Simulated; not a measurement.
Cn, 112 electrons, occupied as [Hg] 5f14 6p5.75 6d10 7s2 7p0.25 (fractional occupations, a model configuration).

Calculated with a radial shooting solver on a logarithmic mesh with Libxc functionals: Dirac Kohn-Sham, LDA (Slater exchange, VWN5 correlation), spin-unpolarised, spherical densities, point nucleus; open shells fill j = l - 1/2 first.

Energy parts (eV):
| part | energy |
|---|---|
| total | -1292551.10 |
| kinetic | 1892667.93 |
| electron-nucleus | -3626862.81 |
| Hartree | 460220.85 |
| exchange-correlation | -18577.07 |

Orbitals (lengths in bohr, moments of r in powers of bohr; r(max) is where P^2 peaks; r(90%) holds 90 % of the orbital's charge):
orbital  occ.  eigenvalue (eV)  r(90%)    r(max)   <1/r>       <r>
1s1/2       2        -192821.2  0.0186  0.005193   192.3  0.009725
2s1/2       2        -39187.00  0.0648   0.03438   51.40   0.03998
2p1/2       2        -37945.55  0.0548   0.02250   50.96   0.03116
2p3/2       4        -27049.67  0.0728   0.03459   28.74   0.04462
3s1/2       2        -10481.58   0.158   0.09926   17.84    0.1062
3p1/2       2        -9934.664   0.151   0.09055   17.64   0.09852
3p3/2       4        -7299.384   0.184    0.1140   11.71    0.1225
3d3/2       4        -6536.400   0.163   0.08611   11.61    0.1044
3d5/2       6        -6089.165   0.171   0.09181   10.75    0.1109
4s1/2       2        -2986.104   0.328    0.2201   7.538    0.2283
4p1/2       2        -2730.177   0.326    0.2150   7.385    0.2244
4p3/2       4        -1979.659   0.387    0.2580   5.370    0.2684
4d3/2       4        -1609.211   0.383    0.2439   5.205    0.2597
4d5/2       6        -1488.932   0.399    0.2549   4.896    0.2713
4f5/2       6        -1002.338   0.381    0.2081   4.685    0.2505
4f7/2       8        -966.9673   0.389    0.2128   4.570    0.2559
5s1/2       2        -771.4292   0.636    0.4386   3.470    0.4516
5p1/2       2        -659.4612   0.653    0.4436   3.340    0.4602
5p3/2       4        -443.8797   0.774    0.5246   2.557    0.5469
5d3/2       4        -288.9534   0.834    0.5422   2.355    0.5784
5d5/2       6        -258.7161   0.871    0.5650   2.226    0.6043
6s1/2       2        -137.8666    1.30    0.8705   1.531    0.9251
6p1/2       2         -98.2375    1.41    0.9166   1.409    0.9911
5f5/2       6         -76.3498    1.06    0.6086   1.851    0.7032
5f7/2       8         -70.0235    1.09    0.6212   1.802    0.7203
6p3/2    3.75         -53.6715    1.76     1.113   1.072     1.229
6d3/2       4         -11.1178    2.50     1.342  0.7923     1.651
7s1/2       2         -10.2009    3.56     2.051  0.5329     2.420
6d5/2       6          -7.8473    2.77     1.430  0.7233     1.805
7p1/2    0.25          -3.2273    4.95     2.518  0.3985     3.220
7p3/2       0          -0.8269    7.92     3.656  0.2571     4.967

The highest occupied level is 7p1/2 at -3.227 eV. The density falls to 0.001 e/bohr^3 at r = 4.34 bohr.

Time and hardware: the calculation behind this needed 0.21 s of wall time on one thread (processor not recorded).
